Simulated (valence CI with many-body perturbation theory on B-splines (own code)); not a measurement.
E1 transitions of Fr72+

Level of theory: relativistic CI+MBPT: five valence electrons over a frozen Dirac-Fock core [Ne], a basis of 11 s, 11 p, 10 d, 8 f, 5 g, 2 h functions for each j, with the one-electron correlation potential Σ1 (screened to all orders), the two-electron term Σ2, the three-electron term Σ3, Breit, model QED; selected single and double excitations, second order for the rest, scaled by the run's own slope (own B-spline code, finite nucleus).

No measured spectrum was set against this ion. As an estimate, large intervals hold to a few tenths of a per cent, small ones and those within an open d or f shell to about a per cent. Among the levels kept, up to 3300 cm⁻¹ of a level comes from second order outside the variational space, and about a tenth of that is noise between levels of different J, which matters for small intervals.

Lines 201 to 250 of 579 in falling wavelength, among levels below 19639 × 10³ cm⁻¹, chosen from the strongest by gf and those to the six lowest levels. Wavelengths and rates use the calculated energies. Electric multipoles are in the length gauge, E1 and E2 with the static RPA response of the core. Weak lines are less certain than strong ones. Lines between different terms over intervals too small for the method are left out, as are lines whose strength nearly cancels. The highest levels of a list are the least certain.

Levels are named by their leading jj configuration (3d3/2^4 stands for four electrons in 3d with j = 3/2), which in mixed levels can hold well under half, so a name can repeat and another be missing. Letters in brackets count levels of one name in rising energy.

```tsv
λ vac (Å)	Upper	Lower	A (s⁻¹)	S (a.u.) with core polarisation	S without
24.90	(3s 3p1/2 3p3/2^2 3d5/2) J=5/2 [c]	(3s 3p1/2 3p3/2^3) J=3/2 [a]	6.97e+11	3.19e-02	3.22e-02
24.87	(3s^2 3p1/2 3d5/2^2) J=7/2	(3s^2 3p1/2 3p3/2 3d5/2) J=7/2 [a]	3.94e+11	2.39e-02	2.42e-02
24.86	(3s^2 3p3/2 3d3/2 3d5/2) J=9/2 [b]	(3s^2 3p3/2^2 3d3/2) J=7/2	1.43e+12	1.09e-01	1.10e-01
24.82	(3s 3p1/2^2 3p3/2 3d5/2) J=7/2 [b]	(3s 3p1/2^2 3p3/2^2) J=5/2	3.43e+11	2.07e-02	2.09e-02
24.74	(3s^2 3p3/2 3d3/2 3d5/2) J=3/2 [b]	(3s^2 3p3/2^2 3d3/2) J=5/2	1.48e+11	4.41e-03	4.46e-03
24.66	(3s 3p1/2^2 3d3/2 3d5/2) J=5/2 [b]	(3s 3p1/2^2 3p3/2 3d3/2) J=5/2 [a]	1.88e+11	8.37e-03	8.45e-03
24.65	(3s^2 3p3/2 3d3/2 3d5/2) J=5/2 [d]	(3s^2 3p3/2^2 3d3/2) J=3/2 [a]	1.30e+11	5.77e-03	5.83e-03
24.45	(3s 3p1/2 3p3/2^2 3d5/2) J=3/2 [d]	(3s 3p1/2 3p3/2^3) J=5/2	1.86e+11	5.36e-03	5.43e-03
24.22	(3s^2 3p1/2 3p3/2 3d5/2) J=1/2	(3s^2 3p1/2 3p3/2^2) J=3/2	1.08e+11	1.51e-03	1.53e-03
15.50	(3s 3p1/2^2 3p3/2 3d3/2) J=5/2 [a]	(3s^2 3p1/2^2 3d5/2) J=5/2	4.71e+08	5.19e-06	5.24e-06
15.23	(3s 3p1/2^2 3p3/2 3d3/2) J=7/2	(3s^2 3p1/2^2 3d5/2) J=5/2	3.92e+10	5.47e-04	5.54e-04
14.85	(3s 3p1/2^2 3p3/2 3d3/2) J=3/2 [b]	(3s^2 3p1/2^2 3d5/2) J=5/2	6.79e+09	4.39e-05	4.45e-05
14.69	(3s 3p1/2^2 3p3/2 3d3/2) J=5/2 [b]	(3s^2 3p1/2^2 3d5/2) J=5/2	1.01e+10	9.52e-05	9.64e-05
14.14	(3s^2 3p1/2 3d3/2^2) J=5/2	(3s^2 3p1/2^2 3d5/2) J=5/2	1.87e+09	1.57e-05	1.59e-05
13.28	(3s^2 3p1/2 3d3/2^2) J=3/2	(3s^2 3p1/2^2 3d5/2) J=5/2	1.27e+10	5.86e-05	5.94e-05
13.21	(3s 3p1/2 3p3/2^2 3d5/2) J=7/2 [a]	(3s^2 3p1/2 3p3/2 3d5/2) J=5/2 [b]	7.05e+11	6.42e-03	6.50e-03
12.92	(3s 3p1/2 3p3/2^2 3d5/2) J=7/2 [a]	(3s^2 3p1/2 3p3/2 3d5/2) J=5/2 [a]	2.85e+11	2.42e-03	2.45e-03
12.90	(3s 3p1/2 3p3/2^2 3d5/2) J=9/2 [b]	(3s^2 3p1/2 3p3/2 3d5/2) J=7/2 [b]	8.97e+11	9.51e-03	9.62e-03
12.84	(3s 3p1/2 3p3/2^2 3d3/2) J=5/2 [b]	(3s^2 3p1/2 3p3/2 3d3/2) J=3/2 [b]	9.69e+11	6.07e-03	6.14e-03
12.78	(3s 3p1/2 3p3/2^3) J=3/2 [a]	(3s^2 3p1/2 3p3/2^2) J=1/2	1.09e+11	4.51e-04	4.56e-04
12.72	(3s 3p1/2 3p3/2^2 3d5/2) J=1/2 [b]	(3s^2 3p1/2 3p3/2 3d5/2) J=3/2 [b]	1.40e+12	2.84e-03	2.87e-03
12.71	(3s 3p1/2 3p3/2^2 3d5/2) J=9/2 [a]	(3s^2 3p1/2 3p3/2 3d5/2) J=7/2 [a]	1.93e+12	1.96e-02	1.98e-02
12.70	(3s 3p1/2 3p3/2^2 3d3/2) J=1/2 [a]	(3s^2 3p1/2 3p3/2 3d3/2) J=1/2 [a]	2.23e+12	4.52e-03	4.57e-03
12.68	(3s 3p1/2 3p3/2^2 3d3/2) J=5/2 [a]	(3s^2 3p1/2 3p3/2 3d3/2) J=3/2 [a]	9.76e+11	5.89e-03	5.96e-03
12.65	(3s 3p1/2 3p3/2^2 3d5/2) J=7/2 [a]	(3s^2 3p1/2 3p3/2 3d5/2) J=7/2 [a]	1.45e+12	1.16e-02	1.17e-02
12.64	(3p1/2^2 3p3/2^2 3d3/2) J=7/2	(3s^2 3p1/2 3d3/2^2) J=5/2	7.20e+11	5.75e-03	5.82e-03
12.63	(3s 3p1/2 3p3/2^2 3d3/2) J=3/2 [c]	(3s^2 3p1/2 3p3/2 3d3/2) J=1/2 [b]	1.14e+12	4.54e-03	4.60e-03
12.62	(3s 3p1/2 3p3/2^2 3d3/2) J=7/2 [b]	(3s^2 3p1/2 3p3/2 3d3/2) J=5/2 [b]	8.51e+11	6.75e-03	6.83e-03
12.61	(3s 3p1/2 3p3/2 3d3/2^2) J=3/2 [a]	(3s 3p1/2^2 3p3/2 3d3/2) J=3/2 [b]	6.77e+11	2.68e-03	2.71e-03
12.60	(3s 3p1/2 3p3/2^2 3d3/2) J=5/2 [a]	(3s^2 3p1/2 3p3/2 3d3/2) J=5/2 [a]	6.39e+11	3.79e-03	3.83e-03
12.60	(3s 3p1/2 3p3/2^2 3d3/2) J=5/2 [c]	(3s^2 3p1/2 3p3/2 3d3/2) J=3/2 [b]	4.52e+11	2.68e-03	2.71e-03
12.54	(3s 3p1/2 3p3/2^2 3d3/2) J=3/2 [a]	(3s 3p1/2^2 3p3/2^2) J=3/2	1.18e+12	4.58e-03	4.63e-03
12.53	(3s 3p1/2^2 3p3/2 3d3/2) J=5/2 [a]	(3s^2 3p1/2^2 3d3/2) J=3/2	2.15e+10	1.25e-04	1.27e-04
12.53	(3s 3p1/2 3p3/2^3) J=3/2 [a]	(3s^2 3p1/2 3p3/2^2) J=5/2	1.37e+11	5.33e-04	5.40e-04
12.53	(3s 3p1/2 3p3/2^2 3d5/2) J=11/2	(3s^2 3p1/2 3p3/2 3d5/2) J=9/2	1.59e+12	1.85e-02	1.87e-02
12.51	(3s 3p1/2 3p3/2^2 3d5/2) J=1/2 [a]	(3s^2 3p1/2 3p3/2 3d5/2) J=3/2 [a]	2.13e+12	4.11e-03	4.16e-03
12.51	(3s 3p1/2 3p3/2^2 3d5/2) J=7/2 [b]	(3s^2 3p1/2 3p3/2 3d5/2) J=5/2 [b]	6.22e+11	4.81e-03	4.86e-03
12.51	(3s 3p1/2 3p3/2^2 3d5/2) J=9/2 [b]	(3s^2 3p1/2 3p3/2 3d5/2) J=9/2	1.11e+12	1.07e-02	1.09e-02
12.50	(3s 3p1/2^2 3p3/2 3d3/2) J=3/2 [a]	(3s^2 3p1/2^2 3d3/2) J=3/2	2.15e+11	8.30e-04	8.40e-04
12.48	(3s 3p1/2^2 3p3/2 3d5/2) J=5/2 [a]	(3s^2 3p1/2^2 3d5/2) J=5/2	8.09e+11	4.66e-03	4.72e-03
12.48	(3s 3p1/2^2 3p3/2^2) J=5/2	(3s^2 3p1/2^2 3p3/2) J=3/2	1.29e+12	7.41e-03	7.49e-03
12.47	(3s 3p1/2^2 3d3/2 3d5/2) J=1/2	(3s^2 3p1/2 3p3/2^2) J=1/2	1.50e+09	2.87e-06	2.91e-06
12.46	(3s 3p1/2^2 3p3/2 3d3/2) J=1/2 [a]	(3s^2 3p1/2^2 3d3/2) J=3/2	2.37e+10	4.53e-05	4.58e-05
12.42	(3s 3p1/2 3p3/2^2 3d3/2) J=7/2 [a]	(3s^2 3p1/2 3p3/2 3d3/2) J=5/2 [a]	2.59e+12	1.96e-02	1.98e-02
12.40	(3s 3p1/2 3p3/2^2 3d5/2) J=9/2 [c]	(3s^2 3p1/2 3p3/2 3d5/2) J=7/2 [b]	2.00e+12	1.88e-02	1.91e-02
12.39	(3s 3p1/2 3p3/2 3d3/2^2) J=5/2 [a]	(3s 3p1/2^2 3p3/2 3d3/2) J=3/2 [b]	6.86e+11	3.87e-03	3.92e-03
12.39	(3s 3p1/2 3p3/2^2 3d3/2) J=9/2	(3s^2 3p1/2 3p3/2 3d3/2) J=7/2	2.83e+12	2.65e-02	2.69e-02
12.38	(3s 3p1/2^2 3p3/2 3d5/2) J=7/2 [a]	(3s^2 3p1/2^2 3d5/2) J=5/2	1.50e+11	1.12e-03	1.13e-03
12.38	(3s 3p1/2 3p3/2^2 3d5/2) J=3/2 [b]	(3s^2 3p1/2 3p3/2 3d5/2) J=5/2 [b]	1.21e+12	4.54e-03	4.59e-03
12.37	(3s 3p1/2 3p3/2^2 3d3/2) J=5/2 [a]	(3s 3p1/2^2 3p3/2^2) J=3/2	5.80e+11	3.25e-03	3.29e-03
```

Cost: the run behind this took 2.7 min of wall time on one thread of Arm Neoverse V1. The host was shared, so the time is rough.
